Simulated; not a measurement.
Reaction (ligand exchange at a Zn–C bond): `C[CH2][Zn][NH2]` + `OCF` → `[NH2][Zn][O]CF` + `CC`

Gas-phase electronic energies from the program, PBE0-D4/def2-TZVP geometries. CCSD(T)/CBS is the MP2 limit (def2-TZVPP, def2-QZVPP) plus CCSD(T) − MP2 in def2-TZVPP, frozen cores. This one scheme is used for every species. Functionals use def2-TZVPP. Scalar relativity is left out up to krypton. One conformer a species, not always the lowest.

| level | ΔE (eV) |
| --- | --- |
| revPBE-D4 | -0.74 |
| RPA@PBE/def2-TZVPP | -0.86 |
| MP2/def2-SVP | -0.99 |
| CCSD/def2-SVP | -1.03 |

Q: What does CCSD(T)/CBS give? (Estimate.)

A: the program gave: -0.87 eV. The listed levels differ from it by 0.13, 0.01, -0.12, -0.16 eV.

Largest T1 diagnostic among the species: 0.015.

Leaving LDA and LC-ωPBE aside and taking each functional with its dispersion term where it has one, the values, not all of them listed here, spread over 0.19 eV, from B97M-V to PBE-D4. LDA lies +0.05 eV from PBE without D4. At CCSD(T), def2-SVP lies −0.14 eV from the extrapolated value and def2-TZVPP +0.00 eV.

Wall-clock times of runs on species here (6 to 8 atoms): CCSD(T)/def2-SVP single point (2 runs), 0.5 to 0.6 s each; CCSD(T)/def2-QZVPP single point, 4.8 min. They ran on 2 threads (processor not recorded). The program was a development build.
